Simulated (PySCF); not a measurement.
PySCF input for C₃H₈BFO, SMILES O(B(CF)C)C, CAM-B3LYP/def2-TZVP. Geometry: PBE0-D3(BJ)/def2-SVP. The geometry has at least one imaginary mode, so it is a saddle point at that level. The structure was generated by enumeration, and PubChem lists no compound with its InChIKey, so it may never have been made. Other conformers were not sampled.

```python
import numpy as np
from pyscf import gto, scf, dft, lo
from pyscf.data import radii
from pyscf.prop.polarizability import rks as pol

mol = gto.M(
    atom='''
    C     2.45089185    0.25211648    0.12912478
    O     1.24139523   -0.41993488    0.35481653
    B     0.01931583    0.03207678   -0.01505307
    C    -0.23944662    1.39258909   -0.76162163
    C    -1.16077018   -0.95318292    0.37454075
    F    -2.40606180   -0.48430531    0.00534874
    H     2.31369317    1.20058668   -0.41321229
    H     3.12342337   -0.39419403   -0.45618547
    H     2.93709922    0.46528676    1.09403605
    H     0.27546105    1.41963791   -1.73734426
    H    -1.31324538    1.54141813   -0.93706092
    H     0.13983754    2.25247948   -0.18374543
    H    -0.99710264   -1.94148793   -0.09651320
    H    -1.15640131   -1.13501989    1.46635637
    ''',
    basis='def2-TZVP',
    charge=0,
    spin=0,
    max_memory=1600,
    verbose=4,
)
mf = dft.RKS(mol, xc='cam-b3lyp').density_fit(auxbasis='def2-universal-jkfit')
mf.grids.level = 3
mf.conv_tol = 1e-10
mf.max_cycle = 100
mf.kernel()
mf.analyze()

dm = mf.make_rdm1()
dma, dmb = (dm[0], dm[1]) if dm.ndim == 3 else (dm / 2, dm / 2)
S, Zs, sl = mol.intor('int1e_ovlp'), mol.atom_charges(), mol.aoslice_by_atom()[:, 2:]
def atom_sum(d, blocks=sl):
    return np.array([d[p0:p1].sum() for p0, p1 in blocks])
pop = {'Mulliken': (atom_sum(np.diag(dma @ S)), atom_sum(np.diag(dmb @ S)))}
for name, c in (('lowdin', lo.orth_ao(mol, 'lowdin', pre_orth_ao=None)), ('meta_lowdin', lo.orth_ao(mol, 'meta_lowdin'))):
    c = S @ c
    pop[name] = (atom_sum(np.diag(c.T @ dma @ c)), atom_sum(np.diag(c.T @ dmb @ c)))
orbo = mf.mo_coeff[:, mf.mo_occ > 0]
c = S @ lo.vec_lowdin(lo.iao.iao(mol, orbo), S)
ref = lo.iao.reference_mol(mol).aoslice_by_atom()[:, 2:]
pop['IAO'] = (atom_sum(np.diag(c.T @ dma @ c), ref), atom_sum(np.diag(c.T @ dmb @ c), ref))
for name, (a, b) in pop.items():
    print(name, 'charges', (Zs - a - b).round(4), 'spin', (a - b).round(4))
PS, RS = (dma + dmb) @ S, (dma - dmb) @ S
mayer = np.array([[(PS[a:b, c:d] * PS[c:d, a:b].T + RS[a:b, c:d] * RS[c:d, a:b].T).sum() for c, d in sl] for a, b in sl])
c = S @ lo.orth_ao(mol, 'lowdin', pre_orth_ao=None)
wa, wb = c.T @ dma @ c, c.T @ dmb @ c
wiberg = np.array([[2 * (wa[a:b, e:f]**2 + wb[a:b, e:f]**2).sum() for e, f in sl] for a, b in sl])
for i in range(mol.natm):
    for j in range(i):
        if max(mayer[i, j], wiberg[i, j]) > 0.1:
            print(f'bond order {mol.atom_symbol(j)}{j + 1}-{mol.atom_symbol(i)}{i + 1}: Mayer {mayer[i, j]:.3f}, Wiberg (Lowdin) {wiberg[i, j]:.3f}')
# multipoles about the centre of nuclear charge
Zn = np.array([gto.charge(mol.atom_pure_symbol(i)) for i in range(mol.natm)])
O = Zn @ mol.atom_coords() / Zn.sum()
R = mol.atom_coords() - O
with mol.with_common_orig(O):
    r, rr = mol.intor('int1e_r'), mol.intor('int1e_rr').reshape(3, 3, mol.nao, mol.nao)
dip = (Zs @ R - np.einsum('xij,ij->x', r, dma + dmb)) * 2.541746473
q2 = np.einsum('a,ax,ay->xy', Zs, R, R) - np.einsum('xyij,ij->xy', rr, dma + dmb)
quad = (1.5 * q2 - 0.5 * np.trace(q2) * np.eye(3)) * 1.3450342
print('dipole / D', dip.round(4), 'traceless quadrupole (Buckingham) / D A', quad.round(4))
# charges fitted to the electrostatic potential on shells of 1.4 to 2.0 van der Waals radii
rv = radii.VDW[Zn]
leb = dft.LebedevGrid.MakeAngularGrid(50)[:, :3]
pts = np.vstack([p for s in (1.4, 1.6, 1.8, 2.0) for i in range(mol.natm) for p in [mol.atom_coord(i) + s * rv[i] * leb]
                 for p in [p[(np.linalg.norm(p[:, None] - mol.atom_coords(), axis=2) >= s * rv - 1e-6).all(1)]]])
A = 1 / np.linalg.norm(pts[:, None] - mol.atom_coords(), axis=2)
V = A @ Zs - np.hstack([np.einsum('gij,ij->g', mol.intor('int1e_grids', grids=p), dma + dmb) for p in np.array_split(pts, 40)])
n = mol.natm
esp = np.linalg.solve(np.block([[A.T @ A, np.ones((n, 1))], [np.ones((1, n)), np.zeros((1, 1))]]), np.r_[A.T @ V, mol.charge])[:n]
print('ESP charges', esp.round(4))
p = pol.Polarizability(mf)
p.max_cycle_cphf = 60
try:
    alpha = p.polarizability()
except RuntimeError as err:
    print('polarisability failed:', err)
```

Program output:

```
[...]
MO #209 energy= 5.95297640865349   occ= 0
MO #210 energy= 6.21996086148288   occ= 0
MO #211 energy= 6.39430997133395   occ= 0
MO #212 energy= 6.64767479311627   occ= 0
MO #213 energy= 6.7728036721588    occ= 0
MO #214 energy= 6.94955569272342   occ= 0
MO #215 energy= 6.9773671976708    occ= 0
MO #216 energy= 6.98286957303607   occ= 0
MO #217 energy= 7.06394578700332   occ= 0
MO #218 energy= 7.07034815470466   occ= 0
MO #219 energy= 7.13163063439395   occ= 0
MO #220 energy= 7.29960047592489   occ= 0
MO #221 energy= 7.31891747758524   occ= 0
MO #222 energy= 7.37767814204932   occ= 0
MO #223 energy= 7.43415299677305   occ= 0
MO #224 energy= 8.45868272881362   occ= 0
MO #225 energy= 8.46023325602535   occ= 0
MO #226 energy= 8.85013494774418   occ= 0
MO #227 energy= 8.88510198686885   occ= 0
MO #228 energy= 9.0981796990714    occ= 0
MO #229 energy= 15.5388435851385   occ= 0
MO #230 energy= 22.3297960325956   occ= 0
MO #231 energy= 22.3818234971043   occ= 0
MO #232 energy= 22.5142095261285   occ= 0
MO #233 energy= 43.906173123631    occ= 0
MO #234 energy= 57.2282976631224   occ= 0
 ** Mulliken pop on meta-lowdin orthogonal AOs  **
 ** Mulliken pop  **
pop of  0 C 1s            1.99989
pop of  0 C 2s            1.00552
pop of  0 C 3s            0.00309
pop of  0 C 4s            0.00103
pop of  0 C 5s            0.00009
pop of  0 C 2px           0.87013
pop of  0 C 2py           1.06096
pop of  0 C 2pz           1.13677
pop of  0 C 3px           0.00520
pop of  0 C 3py           0.00496
pop of  0 C 3pz           0.00327
pop of  0 C 4px           0.00067
pop of  0 C 4py           0.00031
pop of  0 C 4pz           0.00021
pop of  0 C 3dxy          0.00230
pop of  0 C 3dyz          0.00168
pop of  0 C 3dz^2         0.00139
pop of  0 C 3dxz          0.00254
pop of  0 C 3dx2-y2       0.00226
pop of  0 C 4dxy          0.00019
pop of  0 C 4dyz          0.00023
pop of  0 C 4dz^2         0.00011
pop of  0 C 4dxz          0.00011
pop of  0 C 4dx2-y2       0.00015
pop of  0 C 4f-3          0.00051
pop of  0 C 4f-2          0.00054
pop of  0 C 4f-1          0.00007
pop of  0 C 4f+0          0.00034
pop of  0 C 4f+1          0.00045
pop of  0 C 4f+2          0.00033
pop of  0 C 4f+3          0.00004
pop of  1 O 1s            1.99995
pop of  1 O 2s            1.51974
pop of  1 O 3s            0.00324
pop of  1 O 4s            0.00068
pop of  1 O 5s            0.00002
pop of  1 O 2px           1.35335
pop of  1 O 2py           1.73187
pop of  1 O 2pz           1.73234
pop of  1 O 3px           0.00356
pop of  1 O 3py           0.00490
pop of  1 O 3pz           0.00317
pop of  1 O 4px           0.00017
pop of  1 O 4py           0.00028
pop of  1 O 4pz           0.00028
pop of  1 O 3dxy          0.00254
pop of  1 O 3dyz          0.00164
pop of  1 O 3dz^2         0.00183
pop of  1 O 3dxz          0.00094
pop of  1 O 3dx2-y2       0.00113
pop of  1 O 4dxy          0.00015
pop of  1 O 4dyz          0.00012
pop of  1 O 4dz^2         0.00016
pop of  1 O 4dxz          0.00009
pop of  1 O 4dx2-y2       0.00009
pop of  1 O 4f-3          0.00045
pop of  1 O 4f-2          0.00002
pop of  1 O 4f-1          0.00006
pop of  1 O 4f+0          0.00017
pop of  1 O 4f+1          0.00019
pop of  1 O 4f+2          0.00016
pop of  1 O 4f+3          0.00020
pop of  2 B 1s            1.99966
pop of  2 B 2s            0.75754
pop of  2 B 3s            0.00449
pop of  2 B 4s            0.00035
pop of  2 B 5s            0.00076
pop of  2 B 2px           0.67906
pop of  2 B 2py           0.72232
pop of  2 B 2pz           0.44737
pop of  2 B 3px           0.00964
pop of  2 B 3py           0.00765
pop of  2 B 3pz           0.00475
pop of  2 B 4px           0.00205
pop of  2 B 4py           0.00086
pop of  2 B 4pz           0.00041
pop of  2 B 3dxy          0.00248
pop of  2 B 3dyz          0.00096
pop of  2 B 3dz^2         0.00116
pop of  2 B 3dxz          0.00251
pop of  2 B 3dx2-y2       0.00175
pop of  2 B 4dxy          0.00065
pop of  2 B 4dyz          0.00028
pop of  2 B 4dz^2         0.00018
pop of  2 B 4dxz          0.00044
pop of  2 B 4dx2-y2       0.00067
pop of  2 B 4f-3          0.00035
pop of  2 B 4f-2          0.00025
pop of  2 B 4f-1          0.00024
pop of  2 B 4f+0          0.00037
pop of  2 B 4f+1          0.00034
pop of  2 B 4f+2          0.00034
pop of  2 B 4f+3          0.00039
pop of  3 C 1s            1.99988
pop of  3 C 2s            1.02154
pop of  3 C 3s            0.00166
pop of  3 C 4s            0.00093
pop of  3 C 5s            0.00003
pop of  3 C 2px           1.13637
pop of  3 C 2py           1.17441
pop of  3 C 2pz           1.12979
pop of  3 C 3px           0.00181
pop of  3 C 3py           0.00184
pop of  3 C 3pz           0.00167
pop of  3 C 4px           0.00040
pop of  3 C 4py           0.00048
pop of  3 C 4pz           0.00020
pop of  3 C 3dxy          0.00058
pop of  3 C 3dyz          0.00070
pop of  3 C 3dz^2         0.00044
pop of  3 C 3dxz          0.00098
pop of  3 C 3dx2-y2       0.00086
pop of  3 C 4dxy          0.00029
pop of  3 C 4dyz          0.00019
pop of  3 C 4dz^2         0.00023
pop of  3 C 4dxz          0.00019
pop of  3 C 4dx2-y2       0.00031
pop of  3 C 4f-3          0.00012
pop of  3 C 4f-2          0.00005
pop of  3 C 4f-1          0.00002
pop of  3 C 4f+0          0.00022
pop of  3 C 4f+1          0.00052
pop of  3 C 4f+2          0.00074
pop of  3 C 4f+3          0.00045
pop of  4 C 1s            1.99989
pop of  4 C 2s            0.99801
pop of  4 C 3s            0.00390
pop of  4 C 4s            0.00094
pop of  4 C 5s            0.00008
pop of  4 C 2px           0.78562
pop of  4 C 2py           1.10715
pop of  4 C 2pz           1.09897
pop of  4 C 3px           0.00893
pop of  4 C 3py           0.00386
pop of  4 C 3pz           0.00410
pop of  4 C 4px           0.00055
pop of  4 C 4py           0.00037
pop of  4 C 4pz           0.00024
pop of  4 C 3dxy          0.00331
pop of  4 C 3dyz          0.00126
pop of  4 C 3dz^2         0.00199
pop of  4 C 3dxz          0.00274
pop of  4 C 3dx2-y2       0.00194
pop of  4 C 4dxy          0.00013
pop of  4 C 4dyz          0.00019
pop of  4 C 4dz^2         0.00027
pop of  4 C 4dxz          0.00017
pop of  4 C 4dx2-y2       0.00061
pop of  4 C 4f-3          0.00068
pop of  4 C 4f-2          0.00006
pop of  4 C 4f-1          0.00017
pop of  4 C 4f+0          0.00097
pop of  4 C 4f+1          0.00012
pop of  4 C 4f+2          0.00005
pop of  4 C 4f+3          0.00038
pop of  5 F 1s            1.99996
pop of  5 F 2s            1.83942
pop of  5 F 3s            0.00413
pop of  5 F 4s            0.00052
pop of  5 F 5s            0.00002
pop of  5 F 2px           1.62276
pop of  5 F 2py           1.91751
pop of  5 F 2pz           1.93626
pop of  5 F 3px           0.00139
pop of  5 F 3py           0.00396
pop of  5 F 3pz           0.00363
pop of  5 F 4px           0.00015
pop of  5 F 4py           0.00011
pop of  5 F 4pz           0.00009
pop of  5 F 3dxy          0.00152
pop of  5 F 3dyz          0.00024
pop of  5 F 3dz^2         0.00077
pop of  5 F 3dxz          0.00129
pop of  5 F 3dx2-y2       0.00178
pop of  5 F 4dxy          0.00013
pop of  5 F 4dyz          0.00002
pop of  5 F 4dz^2         0.00007
pop of  5 F 4dxz          0.00012
pop of  5 F 4dx2-y2       0.00016
pop of  5 F 4f-3          0.00008
pop of  5 F 4f-2          0.00003
pop of  5 F 4f-1          0.00001
pop of  5 F 4f+0          0.00003
pop of  5 F 4f+1          0.00004
pop of  5 F 4f+2          0.00004
pop of  5 F 4f+3          0.00005
pop of  6 H 1s            0.88906
pop of  6 H 2s            0.00378
pop of  6 H 3s            0.00238
pop of  6 H 2px           0.00014
pop of  6 H 2py           0.00074
pop of  6 H 2pz           0.00029
pop of  7 H 1s            0.87453
pop of  7 H 2s            0.00440
pop of  7 H 3s            0.00255
pop of  7 H 2px           0.00036
pop of  7 H 2py           0.00043
pop of  7 H 2pz           0.00026
pop of  8 H 1s            0.87504
pop of  8 H 2s            0.00438
pop of  8 H 3s            0.00255
pop of  8 H 2px           0.00022
pop of  8 H 2py           0.00009
pop of  8 H 2pz           0.00074
pop of  9 H 1s            0.86889
pop of  9 H 2s            0.00307
pop of  9 H 3s            0.00205
pop of  9 H 2px           0.00012
pop of  9 H 2py           0.00008
pop of  9 H 2pz           0.00058
pop of  10 H 1s           0.85841
pop of  10 H 2s           0.00407
pop of  10 H 3s           0.00237
pop of  10 H 2px          0.00065
pop of  10 H 2py          0.00007
pop of  10 H 2pz          0.00004
pop of  11 H 1s           0.86969
pop of  11 H 2s           0.00306
pop of  11 H 3s           0.00205
pop of  11 H 2px          0.00008
pop of  11 H 2py          0.00052
pop of  11 H 2pz          0.00019
pop of  12 H 1s           0.87231
pop of  12 H 2s           0.00455
pop of  12 H 3s           0.00247
pop of  12 H 2px          0.00016
pop of  12 H 2py          0.00077
pop of  12 H 2pz          0.00028
pop of  13 H 1s           0.87232
pop of  13 H 2s           0.00457
pop of  13 H 3s           0.00248
pop of  13 H 2px          0.00018
pop of  13 H 2py          0.00015
pop of  13 H 2pz          0.00088
 [note: PySCF takes these on meta-Lowdin orbitals]
 ** Mulliken atomic charges  **
charge of    0C =     -0.10531
charge of    1O =     -0.36350
charge of    2B =      0.34973
charge of    3C =     -0.47792
charge of    4C =     -0.02762
charge of    5F =     -0.33629
charge of    6H =      0.10360
charge of    7H =      0.11747
charge of    8H =      0.11697
charge of    9H =      0.12520
charge of   10H =      0.13438
charge of   11H =      0.12441
charge of   12H =      0.11945
charge of   13H =      0.11942
Dipole moment(X, Y, Z, Debye):  2.65039,  0.60911, -0.05592
Mulliken charges [-0.1917 -0.2601  0.1081 -0.4495  0.0569 -0.2624  0.112   0.1293  0.1289
  0.1325  0.1499  0.1319  0.107   0.1072] spin [0. 0. 0. 0. 0. 0. 0. 0. 0. 0. 0. 0. 0. 0.]
lowdin charges [-0.3066  0.3604 -0.6849 -0.2681 -0.2684  0.0823  0.1164  0.1141  0.1141
  0.1503  0.1503  0.1493  0.1455  0.1453] spin [0. 0. 0. 0. 0. 0. 0. 0. 0. 0. 0. 0. 0. 0.]
meta_lowdin charges [-0.1053 -0.3635  0.3497 -0.4779 -0.0276 -0.3363  0.1036  0.1175  0.117
  0.1252  0.1344  0.1244  0.1195  0.1194] spin [0. 0. 0. 0. 0. 0. 0. 0. 0. 0. 0. 0. 0. 0.]
IAO charges [-0.1834 -0.3811  0.4264 -0.5975 -0.1066 -0.3448  0.128   0.1466  0.1461
  0.1532  0.1642  0.1524  0.1482  0.1482] spin [0. 0. 0. 0. 0. 0. 0. 0. 0. 0. 0. 0. 0. 0.]
bond order C1-O2: Mayer 0.896, Wiberg (Lowdin) 1.414
bond order C1-B3: Mayer 0.020, Wiberg (Lowdin) 0.254
bond order O2-B3: Mayer 1.345, Wiberg (Lowdin) 1.859
bond order B3-C4: Mayer 1.023, Wiberg (Lowdin) 1.298
bond order O2-C5: Mayer -0.018, Wiberg (Lowdin) 0.126
bond order B3-C5: Mayer 1.021, Wiberg (Lowdin) 1.194
bond order C4-C5: Mayer -0.035, Wiberg (Lowdin) 0.111
bond order B3-F6: Mayer 0.019, Wiberg (Lowdin) 0.135
bond order C5-F6: Mayer 0.932, Wiberg (Lowdin) 1.621
bond order C1-H7: Mayer 0.982, Wiberg (Lowdin) 0.915
bond order C1-H8: Mayer 0.975, Wiberg (Lowdin) 0.935
bond order C1-H9: Mayer 0.975, Wiberg (Lowdin) 0.935
bond order B3-H10: Mayer 0.016, Wiberg (Lowdin) 0.127
bond order C4-H10: Mayer 0.949, Wiberg (Lowdin) 0.854
bond order B3-H11: Mayer 0.002, Wiberg (Lowdin) 0.120
bond order C4-H11: Mayer 0.961, Wiberg (Lowdin) 0.858
bond order B3-H12: Mayer 0.014, Wiberg (Lowdin) 0.126
bond order C4-H12: Mayer 0.951, Wiberg (Lowdin) 0.855
bond order B3-H13: Mayer 0.023, Wiberg (Lowdin) 0.123
bond order C5-H13: Mayer 0.946, Wiberg (Lowdin) 0.846
bond order B3-H14: Mayer 0.022, Wiberg (Lowdin) 0.123
bond order C5-H14: Mayer 0.947, Wiberg (Lowdin) 0.846
dipole / D [ 2.6504  0.6091 -0.0559] traceless quadrupole (Buckingham) / D A [[-3.1642  1.8295 -1.5447]
 [ 1.8295  1.1761  0.9951]
 [-1.5447  0.9951  1.9881]]
ESP charges [-0.1278 -0.4751  0.746  -0.6983 -0.166  -0.2279  0.0733  0.1136  0.1141
  0.1621  0.1476  0.1631  0.0881  0.0873]
Isotropic polarizability 54.2744895664
Polarizability anisotropy 12.4887019461
```

Self-consistency was reached. The polarizabilities are in bohr³. The printed anisotropy is formed from the diagonal elements of the tensor only; in this frame the off-diagonal elements are not zero (xy 0.91, xz 1.30, yz −3.71), so the full, rotation-invariant anisotropy is larger.

Cost: about 2.0 core-minutes (a rough figure).
